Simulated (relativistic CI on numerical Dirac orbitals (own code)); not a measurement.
## Level scheme of Ac44+

Calculated at this level of theory: Dirac-Coulomb-Breit CI, orbitals from a KLI potential per configuration, a model potential for QED, unscaled Slater integrals (own radial code, finite nucleus).

CI space (outside the closed core [Ar] 3d10): 4s2 4p6 4d9, 4s2 4p6 4d8 4f, 4s2 4p5 4d10, 4s2 4p5 4d9 4f, 4s 4p6 4d10, 4s 4p6 4d9 4f, 4s2 4p6 4d8 5s, 4s2 4p6 4d7 4f 5s, 4s2 4p6 4d8 5p, 4s2 4p5 4d9 5s, 4s2 4p6 4d8 5f, 4s2 4p6 4d7 5s 5p, 4p6 4d10 4f, 4s2 4p5 4d9 5d, 4s 4p6 4d9 5s, 4s2 4p6 4d8 6p, 4p6 4d10 5p, 4p6 4d9 4f2, 4p6 4d8 4f3, 4p5 4d10 4f2, 4p5 4d9 4f3, 4p6 4d8 4f2 5s, 4p6 4d10 5s, 4p5 4d10 4f 5s, 4p6 4d9 5s2, 4p6 4d8 4f 5s2, 4p5 4d10 5s2, 4p5 4d9 4f 5s2. Double excitations out of closed p, d and f shells are left out; levels of such configurations are missing from the list, as are those of other unlisted configurations, and high levels can miss mixing partners. These lack a partner that the ground configuration has and come out too high: 4s2 4p6 4d8 5p, 4s2 4p5 4d9 5s, 4s2 4p6 4d8 5f, 4s2 4p5 4d9 5d, 4s2 4p6 4d8 6p.

The lowest level is 4s2 4p6 4d9 2D_5/2, with 100 % of that term; Hund's rules for 4s2 4p6 4d9 give 2D with J = 5/2, in agreement.

```
No.   Configuration  Term     J  E (cm⁻¹)    %     Next component (%)  Landé g        jj configuration (%)
  1     4s2 4p6 4d9    2D   5/2         0  100                           1.194               4d5/2^5 (100)
  2     4s2 4p6 4d9    2D   3/2    370685  100                           0.792       4d3/2^3 4d5/2^6 (100)
  3  4s2 4p6 4d8 4f   4F°   5/2   2129303   28                 28 2F°    1.135          4d5/2^4 4f5/2 (99)
  4  4s2 4p6 4d8 4f   4P°   3/2   2134110   31                 17 2P°    1.461          4d5/2^4 4f5/2 (86)
  5  4s2 4p6 4d8 4f   4F°   7/2   2147284   44                 16 4D°    1.172          4d5/2^4 4f5/2 (91)
  6  4s2 4p6 4d8 4f   2I°  13/2   2174766   43                 34 4I°    1.069          4d5/2^4 4f5/2 (99)
  7  4s2 4p6 4d8 4f   2F°   5/2   2181901   37                 20 4D°    1.116          4d5/2^4 4f5/2 (90)
  8  4s2 4p6 4d8 4f   4G°   9/2   2182029   35                 22 4F°    1.127          4d5/2^4 4f5/2 (93)
  9  4s2 4p6 4d8 4f   4H°  11/2   2197456   39                 26 2H°    1.105          4d5/2^4 4f5/2 (95)
 10    4s2 4p5 4d10   2P°   3/2   2212689   52  20 4s2 4p6 4d8 4f 2P°    1.228                4p3/2^3 (52)
 11  4s2 4p6 4d8 4f   2G°   7/2   2217595   32                 23 4F°    1.095          4d5/2^4 4f5/2 (91)
 12  4s2 4p6 4d8 4f   2D°   3/2   2224673   47                 20 4D°    0.938          4d5/2^4 4f5/2 (94)
 13  4s2 4p6 4d8 4f   2H°   9/2   2246007   38                 22 2G°    1.030          4d5/2^4 4f5/2 (92)
 14  4s2 4p6 4d8 4f   2P°   1/2   2254265   45                 45 4D°    0.495          4d5/2^4 4f5/2 (90)
 15  4s2 4p6 4d8 4f   4I°  15/2   2255209   84                 16 2K°    1.173         4d5/2^4 4f7/2 (100)
 16  4s2 4p6 4d8 4f   2P°   1/2   2257468   52                 22 2S°    1.209          4d5/2^4 4f7/2 (89)
 17  4s2 4p6 4d8 4f   2G°   9/2   2264441   54                 27 4F°    1.141          4d5/2^4 4f7/2 (89)
 18  4s2 4p6 4d8 4f   4H°  13/2   2277944   70                 27 2I°    1.176          4d5/2^4 4f7/2 (99)
 19  4s2 4p6 4d8 4f   2F°   7/2   2298543   47                 22 2G°    1.122          4d5/2^4 4f7/2 (91)
 20  4s2 4p6 4d8 4f   2H°  11/2   2304228   46                 45 4G°    1.153          4d5/2^4 4f7/2 (95)
 21  4s2 4p6 4d8 4f   2F°   5/2   2314669   43                 19 4G°    0.973          4d5/2^4 4f5/2 (75)
 22  4s2 4p6 4d8 4f   2G°   9/2   2343319   44                 36 4F°    1.146          4d5/2^4 4f7/2 (96)
 23  4s2 4p6 4d8 4f   4G°  11/2   2366774   49                 41 2H°    1.157          4d5/2^4 4f7/2 (98)
 24  4s2 4p6 4d8 4f   2D°   5/2   2371466   38                 30 2F°    1.052          4d5/2^4 4f7/2 (73)
 25  4s2 4p6 4d8 4f   2D°   3/2   2379606   23                 21 4S°    1.339          4d5/2^4 4f7/2 (48)
 26  4s2 4p6 4d8 4f   2P°   3/2   2383320   39                 31 2D°    1.175          4d5/2^4 4f7/2 (94)
 27  4s2 4p6 4d8 4f   4G°   7/2   2401176   31                 24 2G°    1.067          4d5/2^4 4f7/2 (57)
 28  4s2 4p6 4d8 4f   4F°   5/2   2410050   25                 23 2F°    1.110          4d5/2^4 4f7/2 (62)
 29  4s2 4p6 4d8 4f   2F°   7/2   2438585   47                 25 4D°    1.152          4d5/2^4 4f7/2 (97)
 30  4s2 4p6 4d8 4f   4F°   3/2   2479193   77                 14 2D°    0.525  4d3/2^3 4d5/2^5 4f5/2 (96)
```

Energies count from the lowest computed level; ° marks odd parity. Filled j subshells are mostly left out of the jj labels.

The mean weight of the leading LS term, summed over parents, in these 30 levels is 48 %, and that of the leading jj configuration (from the same eigenvectors) 88 %, so jj coupling describes them better and the LS labels are nominal.

At this charge energies of transitions that change n are usually good to better than 1 %, and those within a shell (Δn = 0) to a few per cent.

LS names give the leading component of a level, which can be under half, so a name can repeat, a term be missing and a line seem to break the LS rules.

Time and hardware: the calculation behind this took 8.7 s of wall time on one thread of Arm Neoverse V1. The host was shared with other jobs.
